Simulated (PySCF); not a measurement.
A series of related molecules.

All values: PBE0/pcSseg-1 (PySCF) at GFN2-xTB geometries, gas phase, one conformer each.

Question: Rank by the lowest Hirshfeld charge on any atom, lowest value first.
A. `CC(=S)C1=C[SiH2]C=C[SiH2]1`
B. `C1C=CO[SiH2]C=C1C(=S)C`
C. `CC(=S)C1=C[SiH2]SC=CC1`
D. `CC(=S)C1=C[SiH2]C=CC1`
E. `S=C(C)C1=C[Si@@H](C=CC1)O`

Answer: E (-0.307 e), B (-0.200 e), D (-0.157 e), A (-0.137 e), C (-0.126 e).

Question: Rank by LUMO energy, lowest first.
A. `CC(=S)CC1=C[SiH2]C=CC1`
B. `CC(=S)[C@@H]1CC=C[SiH2]C1`
C. `CC(=S)C1=C[SiH2]CC=CC1`
D. `CC(=S)C1=C[SiH2]SC=CC1`
E. `S=C(C)C1C(C=C[SiH2]C=1)=O`

Answer: D (-3.03 eV), E (-2.90 eV), C (-2.70 eV), A (-2.13 eV), B (-1.89 eV).

Question: Rank by the lowest IAO charge on any atom, lowest value first.
A. `CC(=S)C1=C[SiH2]C=CC1`
B. `CC(=S)C1=C[SiH2]C=CC1=O`
C. `CC(=S)[C@@H]1CC=C[SiH2]C1`
D. `C1CC(=C[Si@H](O)C=1)C(=S)C`
E. `CC(=S)C1=C[SiH2]OC=CC1`

Answer: D (-0.782 e), E (-0.592 e), C (-0.533 e), A (-0.457 e), B (-0.435 e).

All values together:

| SMILES | change | formula | μ (D) | HOMO (eV) | LUMO (eV) | lowest IAO charge (e) | highest IAO charge (e) | lowest Hirshfeld charge (e) | highest Hirshfeld charge (e) |
| --- | --- | --- | --- | --- | --- | --- | --- | --- | --- |
| CC(=S)C1=C[SiH2]C=CC1 | parent | C7H10SSi | 2.03 | -6.36 | -2.68 | -0.457 (C) | +0.761 (Si) | -0.157 (C) | +0.333 (Si) |
| CC(=S)[C@@H]1CC=C[SiH2]C1 | H2 added to a C-C multiple bond | C7H12SSi | 2.99 | -6.21 | -1.89 | -0.533 (C) | +0.758 (Si) | -0.156 (C) | +0.342 (Si) |
| CC(=S)C1=C[SiH2]CC=CC1 | CH2 inserted into a Si-C bond | C8H12SSi | 2.54 | -6.36 | -2.70 | -0.547 (C) | +0.759 (Si) | -0.156 (C) | +0.342 (Si) |
| CC(=S)CC1=C[SiH2]C=CC1 | CH2 inserted into a C-C bond | C8H12SSi | 1.78 | -6.33 | -2.13 | -0.458 (C) | +0.760 (Si) | -0.155 (C) | +0.325 (Si) |
| CC(=S)C1=C[Si@H](O)C=CC1 | H on Si replaced by OH | C7H10OSSi | 2.05 | -6.36 | -2.78 | -0.782 (O) | +1.137 (Si) | -0.307 (O) | +0.407 (Si) |
| CC(=S)C1=C[SiH2]C=CCO1 | O inserted into a C-C bond | C7H10OSSi | 3.01 | -6.40 | -2.80 | -0.442 (C) | +0.762 (Si) | -0.150 (C) | +0.325 (Si) |
| CC(=S)C1=C[SiH2]C=CCC1 | CH2 inserted into a C-C bond | C8H12SSi | 3.44 | -6.23 | -2.68 | -0.456 (C) | +0.741 (Si) | -0.155 (C) | +0.334 (Si) |
| CC(=S)C1=C[SiH2]C=C[SiH2]1 | C replaced by Si | C6H10SSi2 | 2.54 | -6.60 | -2.88 | -0.437 (C) | +0.756 (Si) | -0.137 (C) | +0.335 (Si) |
| CC(=S)C1=C[SiH2]OC=CC1 | O inserted into a Si-C bond | C7H10OSSi | 2.18 | -6.43 | -2.90 | -0.592 (O) | +1.003 (Si) | -0.200 (O) | +0.409 (Si) |
| CC(=S)C1=C[SiH2]C=CC1=O | CH2 replaced by C=O | C7H8OSSi | 3.86 | -6.39 | -2.90 | -0.435 (C) | +0.769 (Si) | -0.200 (O) | +0.353 (Si) |
| CC(=S)C1=C[SiH2]SC=CC1 | S inserted into a Si-C bond | C7H10S2Si | 2.37 | -6.40 | -3.03 | -0.435 (C) | +0.685 (Si) | -0.126 (C) | +0.320 (Si) |
| CC(=S)C1=C[Si@H](Cl)C=CC1 | H on Si replaced by Cl | C7H9ClSSi | 0.60 | -6.51 | -2.90 | -0.468 (C) | +0.935 (Si) | -0.160 (C) | +0.352 (Si) |

Conformers: `[CH3:1][C:2](=[S:3])[C:4]1=[CH:5][SiH2:6][CH:7]=[CH:8][CH2:9]1` with C1–C2–C4–C5 -17°, C4–C5–Si6–C7 -15°, C5–Si6–C7–C8 15°, C7–C8–C9–C4 -21°, C2–C4–C9–C8 -162°; `[CH3:1][C:2](=[S:3])[C@@H:4]1[CH2:5][CH:6]=[CH:7][SiH2:8][CH2:9]1` with C1–C2–C4–C5 45°, C2–C4–C5–C6 173°, C4–C5–C6–C7 30°, C6–C7–Si8–C9 1°, C7–Si8–C9–C4 -32°; `[CH3:1][C:2](=[S:3])[C:4]1=[CH:5][SiH2:6][CH2:7][CH:8]=[CH:9][CH2:10]1` with C1–C2–C4–C5 20°, C4–C5–Si6–C7 -13°, C5–Si6–C7–C8 -37°, Si6–C7–C8–C9 63°, C8–C9–C10–C4 -84°; `[CH3:1][C:2](=[S:3])[CH2:4][C:5]1=[CH:6][SiH2:7][CH:8]=[CH:9][CH2:10]1` with C1–C2–C4–C5 85°, C2–C4–C5–C6 -96°, C5–C6–Si7–C8 -10°, C6–Si7–C8–C9 10°, C8–C9–C10–C5 -14°, C4–C5–C10–C9 -164°; `[CH3:1][C:2](=[S:3])[C:4]1=[CH:5][Si@H:6]([OH:7])[CH:8]=[CH:9][CH2:10]1` with C1–C2–C4–C5 3°, C5–Si6–O7–H -62°, C4–C5–Si6–O7 150°, C5–Si6–C8–C9 -27°, C8–C9–C10–C4 38°, C2–C4–C10–C9 144°; `[CH3:1][C:2](=[S:3])[C:4]1=[CH:5][SiH2:6][CH:7]=[CH:8][CH2:9][O:10]1` with C1–C2–C4–C5 170°, C4–C5–Si6–C7 -55°, C5–Si6–C7–C8 41°, C7–C8–C9–O10 5°, C8–C9–O10–C4 -83°; `[CH3:1][C:2](=[S:3])[C:4]1=[CH:5][SiH2:6][CH:7]=[CH:8][CH2:9][CH2:10]1` with C1–C2–C4–C5 -170°, C4–C5–Si6–C7 -45°, C5–Si6–C7–C8 25°, C7–C8–C9–C10 19°, C8–C9–C10–C4 -83°; `[CH3:1][C:2](=[S:3])[C:4]1=[CH:5][SiH2:6][CH:7]=[CH:8][SiH2:9]1` with C1–C2–C4–C5 12°, C4–C5–Si6–C7 5°, C5–Si6–C7–C8 -6°, C7–C8–Si9–C4 8°, C2–C4–Si9–C8 174°; `[CH3:1][C:2](=[S:3])[C:4]1=[CH:5][SiH2:6][O:7][CH:8]=[CH:9][CH2:10]1` with C1–C2–C4–C5 9°, C4–C5–Si6–O7 -43°, C5–Si6–O7–C8 17°, Si6–O7–C8–C9 24°, C8–C9–C10–C4 -71°; `[CH3:1][C:2](=[S:3])[C:4]1=[CH:5][SiH2:6][CH:7]=[CH:8][C:9]1=[O:10]` with C1–C2–C4–C5 142°; `[CH3:1][C:2](=[S:3])[C:4]1=[CH:5][SiH2:6][S:7][CH:8]=[CH:9][CH2:10]1` with C1–C2–C4–C5 11°, C4–C5–Si6–S7 -53°, C5–Si6–S7–C8 17°, Si6–S7–C8–C9 30°, C8–C9–C10–C4 -81°; `[CH3:1][C:2](=[S:3])[C:4]1=[CH:5][Si@H:6]([Cl:7])[CH:8]=[CH:9][CH2:10]1` with C1–C2–C4–C5 13°, C4–C5–Si6–Cl7 140°, C5–Si6–C8–C9 -21°, C8–C9–C10–C4 30°, C2–C4–C10–C9 153°.

Question: Give the shifts from the parent, `CC(=S)C1=C[SiH2]C=CC1`.

Answer: 
```
                    SMILES  change in μ (D)  change in HOMO (eV)  change in LUMO (eV)
 CC(=S)[C@@H]1CC=C[SiH2]C1            +0.96                +0.15                +0.79
    CC(=S)C1=C[SiH2]CC=CC1            +0.51                 0.00                -0.02
    CC(=S)CC1=C[SiH2]C=CC1            -0.25                +0.03                +0.55
  CC(=S)C1=C[Si@H](O)C=CC1            +0.02                 0.00                -0.10
    CC(=S)C1=C[SiH2]C=CCO1            +0.98                -0.04                -0.12
    CC(=S)C1=C[SiH2]C=CCC1            +1.41                +0.13                 0.00
CC(=S)C1=C[SiH2]C=C[SiH2]1            +0.51                -0.24                -0.20
    CC(=S)C1=C[SiH2]OC=CC1            +0.15                -0.07                -0.22
   CC(=S)C1=C[SiH2]C=CC1=O            +1.83                -0.03                -0.22
    CC(=S)C1=C[SiH2]SC=CC1            +0.34                -0.04                -0.35
 CC(=S)C1=C[Si@H](Cl)C=CC1            -1.43                -0.15                -0.22
```

Run times: 12 timed runs behind this (PBE0/pcSseg-1 NMR shielding; inputs of 18 to 22 atoms) needed 51 to 86 s of wall time each (median 72 s), on one thread of Arm Neoverse V1 or Arm Neoverse V2. The hosts were shared, so the times are rough.
